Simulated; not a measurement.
Er48+, 20 electrons, occupied as [Ne] 3s1 3p6 3d2 4s1 (not the ground configuration).

All-electron calculation, scalar-relativistic Kohn-Sham, AM05, spin-unpolarised, spherical densities, finite nucleus; Fermi nuclear charge, rms radius 5.2516 fm. Program: a radial shooting solver on a logarithmic mesh with Libxc functionals.

Energy parts (eV):
total: -297176.23
kinetic: 326218.46
electron-nucleus: -659681.94
Hartree: 40593.66
exchange-correlation: -4306.41

Orbitals (lengths in bohr, moments of r in powers of bohr; r(max) is where P^2 peaks; r(90%) holds 90 % of the orbital's charge):
orbital  occ.  eigenvalue (eV)  r(90%)   r(max)
1s          2        -60440.95  0.0370  0.01287
2s          2        -12669.19   0.133  0.07302
2p          6        -11579.08   0.124  0.05932
3s          1        -4792.590   0.307   0.1990
3p          6        -4462.822   0.307   0.1939
3d          2        -4118.732   0.280   0.1546
4s          1        -2468.695   0.567   0.4035

The highest occupied level is 4s at -2468.7 eV. Summed over all electrons, <r^2> = 0.6690 bohr^2, which gives a Langevin (diamagnetic) susceptibility term of -0.53 x 10^-6 cm^3/mol. The density falls to 0.001 e/bohr^3 at r = 0.89 bohr. The electron density at the nucleus is 9.083e+05 e/bohr^3 (large components only).

Time and hardware: the run behind this needed 0.11 s of wall time on one thread (processor not recorded).
